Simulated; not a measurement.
Consider the substitution at a C–Br bond: `[GeH3][CH2]Br` + `N[SiH3]` → `[SiH3]N[CH2][GeH3]` + HBr.

Isolated molecules relaxed with PBE0-D4/def2-TZVP; ΔE leaves out vibrations. CCSD(T)/CBS is the MP2 limit (def2-TZVPP, def2-QZVPP) plus CCSD(T) − MP2 in def2-TZVPP, frozen cores. This one scheme is used for every species. Functionals use def2-TZVPP. For Br, Ge outer-core shells are correlated without core-valence functions, which leaves a few kJ/mol of doubt a bond. Scalar relativity is left out up to krypton. Each species was taken in one conformer, which may not be the lowest.

| level | ΔE (kJ/mol) |
| --- | --- |
| PBE-QIDH | 28.6 |
| LC-ωPBE | 24.8 |
| HF/def2-QZVPP | 31.1 |
| MP2/def2-QZVPP | 32.3 |

Problem. What does CCSD(T)/CBS give? (An estimate is asked.)

Solution. The calculation gave: +29.3 kJ/mol. The listed levels differ from it by -0.7, -4.5, 1.8, 3.0 kJ/mol.

Problem. What do rigid-rotor, harmonic-oscillator terms from PBE0-D4/def2-TZVP frequencies (298.15 K, 1 bar) make of the CCSD(T)/CBS value? (Best estimate.)

Solution. Computed: ΔZPE = -7.6 kJ/mol, ΔH = +23.6 kJ/mol, ΔS = -19 J/(mol·K), ΔG = +29.4 kJ/mol. Modes under 50 cm⁻¹ make the entropy rough.

Largest T1 diagnostic among the species: 0.011.

The D4 term adds −5.0 kJ/mol with B3LYP and −3.1 kJ/mol with PBE0; it sums over pairs of atoms, weighted by their polarisabilities, and B3LYP, whose exchange is more repulsive, gets the larger term. Leaving LDA and LC-ωPBE aside and taking each functional with its dispersion term where it has one, the values, not all of them listed here, spread over 9.3 kJ/mol, from revPBE-D4 to B2PLYP. LDA lies −12.2 kJ/mol from PBE without D4. At CCSD(T), def2-SVP lies −26.1 kJ/mol from the extrapolated value and def2-TZVPP −2.0 kJ/mol.

CCSD(T)/CBS has its own doubt, a few kJ/mol and more with outer-core shells, so smaller differences from it don't rank the levels.

B3LYP here is the variant with VWN-RPA as its local correlation; programs differ in this.

Wall-clock times of runs on species here (2 to 13 atoms): revPBE-D4/def2-TZVPP single point (4 runs), 0.55 to 1.6 s each; LC-wPBE/def2-TZVPP single point (4 runs), 0.55 to 2.8 s each; CCSD(T)/def2-SVP single point (4 runs), 0.3 to 6.5 s each; PBE0-D4/def2-TZVP relaxation (4 runs), 2.5 to 52 s each; CCSD(T)/def2-QZVPP single point (2 runs), 6.5 to 49 s each; PBE0-D4/def2-TZVP vibrational analysis (4 runs), 3.5 s to 2.3 min each. They ran on 2 to 4 threads of various AMD EPYC and Arm Neoverse processors (where recorded). Some hosts were shared, and the program was a development build.
